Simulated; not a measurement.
Results at the PBE0-D4/def2-TZVP geometry: size of the dipole moment (ωB97M-V/def2-TZVPP) 0.84 D; size of the dipole moment (B3LYP/def2-TZVPP) 0.82 D; LUMO energy (PBE/def2-TZVPP) -2.29 eV.

Which molecule gave them?
A. `[SiH3]/C=C\[SiH2]Cl`
B. `[SiH3]/C=C(\[SiH3])Cl`
C. `ClC1C[SiH2][SiH2]1`
D. `Cl[SiH2][SiH]1CC1`

B. The others give `ClC1C[SiH2][SiH2]1`: 1.67, 1.66, -1.09; `Cl[SiH2][SiH]1CC1`: 1.27, 1.27, -1.51; `[SiH3]/C=C\[SiH2]Cl`: 1.82, 1.83, -2.44.

B3LYP here is the variant with VWN-RPA as its local correlation; programs differ in this.

Wall-clock time of a run on species here: PBE0-D4/def2-TZVP vibrational analysis, 3.6 min. It ran on 4 threads of Arm Neoverse V2. Shared host; development build.
